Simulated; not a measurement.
Fe(3-CNacac)3 (C₁₈H₁₈FeN₃O₆), 46 atoms. Hardware: 2 threads of AMD EPYC 7R13 on a shared host and a share (18 GiB) of an NVIDIA H100 80GB HBM3.

The 6-31G sets use Cartesian d functions. Correlated methods freeze 32 core orbitals; core or outer-core shells of Fe are correlated, in sets that lack core-valence functions. Single mean-field runs in def2-SVP, def2-TZVP are fitted with def2-universal-jkfit.

Q: How many basis functions does each of these runs have, and roughly what does it cost? PBE with 35 % exact exchange/def2-SVP, charge 0 doublet, energy, from earlier orbitals; PBE with 5 % exact exchange/def2-SVP, charge 0 quartet, energy, from earlier orbitals; PBE-D4/def2-SVP, charge 0 quartet, energy with a search over starts; PBE with 10 % exact exchange/def2-SVP, charge 0 doublet, energy, from earlier orbitals; PBE-D4/def2-SVP, charge 0 quartet, relaxation, 21 steps; HF/def2-TZVP, charge 0 doublet, energy, from earlier orbitals; B3LYP-D4/6-31G, charge 0 quartet, energy; B3LYP-D4/def2-TZVP, charge 0 doublet, energy, from earlier orbitals; PBE-D4/def2-SVP, charge 0 doublet, relaxation, 13 steps; HF/def2-TZVP, charge 0 quartet, energy, from earlier orbitals; RPA@PBE/def2-SVP, charge 0 quartet, energy, from earlier orbitals; PBE with 10 % exact exchange/def2-SVP, charge 0 quartet, energy, from earlier orbitals.

A: Other jobs shared the machine, so times can vary by a factor of up to 3. A dash marks memory too small to be measured apart from the calling script's.

| run | functions | fitting or Cholesky vectors | wall time | peak host memory (GiB) |
| --- | --- | --- | --- | --- |
| PBE with 5 % exact exchange/def2-SVP, charge 0 quartet, energy, from earlier orbitals | 499 | 2631 | 9 s | – |
| PBE with 10 % exact exchange/def2-SVP, charge 0 quartet, energy, from earlier orbitals | 499 | 2631 | 12 s | – |
| B3LYP-D4/6-31G, charge 0 quartet, energy | 308 | 3982 | 14 s | – |
| PBE with 10 % exact exchange/def2-SVP, charge 0 doublet, energy, from earlier orbitals | 499 | 2631 | 14 s | – |
| RPA@PBE/def2-SVP, charge 0 quartet, energy, from earlier orbitals | 499 | 5110 | 15 s | 3.1 |
| HF/def2-TZVP, charge 0 quartet, energy, from earlier orbitals | 990 | 2631 | 21 s | – |
| PBE with 35 % exact exchange/def2-SVP, charge 0 doublet, energy, from earlier orbitals | 499 | 2631 | 25 s | – |
| PBE-D4/def2-SVP, charge 0 quartet, energy with a search over starts | 499 | 2631 | 25 s | – |
| B3LYP-D4/def2-TZVP, charge 0 doublet, energy, from earlier orbitals | 990 | 2631 | 25 s | 1.8 |
| HF/def2-TZVP, charge 0 doublet, energy, from earlier orbitals | 990 | 2631 | 35 s | – |
| PBE-D4/def2-SVP, charge 0 doublet, relaxation, 13 steps | 499 | 2631 | 86 s | – |
| PBE-D4/def2-SVP, charge 0 quartet, relaxation, 21 steps | 499 | 2631 | 1.9 min | – |
